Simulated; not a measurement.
The first iterations of a band of CH$_{8}$GeOSi (12 atoms, charge 0, multiplicity 1).

Theory: RKS B3LYP-D4/def2-SVP.

```yaml
movable_images: 5
climbing_image: yes
spring: 5.0 eV/Å²
optimiser: quadratic models (default)
start_path: through a guess of the saddle point
force_threshold: 0.03 eV/Å
iteration_limit: 60
end_points: relaxed
```

Image 0:

```xyz
12
Properties=species:S:1:pos:R:3
O 0.186 1.754 0.015
C -0.392 0.449 -0.123
Si -0.315 -0.497 1.526
Ge 0.625 -0.416 -1.593
H -0.336 2.259 0.654
H -1.444 0.499 -0.472
H 1.101 -0.751 1.917
H -1.049 -1.796 1.442
H -0.950 0.354 2.580
H 0.485 0.439 -2.867
H 0.057 -1.829 -1.850
H 2.109 -0.521 -1.195
```

Image 6:

```xyz
12
Properties=species:S:1:pos:R:3
O 0.148 1.651 0.256
C -0.504 0.174 0.013
Si -0.539 -0.694 1.629
Ge 0.307 -0.464 -1.603
H -0.427 2.292 -0.191
H 1.047 1.731 -0.132
H 0.768 -0.865 2.368
H -1.067 -2.059 1.323
H -1.451 -0.034 2.621
H -0.424 -0.056 -2.912
H 0.511 -1.993 -1.630
H 1.707 0.263 -1.708
```

| iteration | highest image above the first end (eV) | largest band force component (eV/Å) |
| --- | --- | --- |
| 1 | 6.179 | 22.131 |
| 2 | 4.116 | 3.099 |
| 3 | 3.739 | 2.411 |
| 4 | 3.456 | 1.563 |
| 5 | 4.112 | 1.271 |
| 6 | 4.460 | 1.916 |
| 7 | 4.100 | 1.781 |
| 8 | 3.851 | 1.228 |
| 9 | 3.709 | 1.018 |
| 10 | 3.648 | 0.973 |
| 11 | 3.556 | 0.954 |

Q: Does the band converge within its limit, and where does its top end?

A: The run converged. It ended after 33 iterations with the highest image 3.310 eV above the first end. Neighbouring images differ by up to 2.1 eV, so the band resolves the path poorly. A vibrational analysis at the climbing image gives one clearly imaginary mode, 574i cm⁻¹: a first-order saddle point. The orbitals stay closed-shell, which can raise the energy where a bond breaks towards radicals; this wasn't checked here.

Time of the run: 7.7 min on 2 threads of Arm Neoverse V2, with other jobs on the host, peak memory 0.3 GiB.
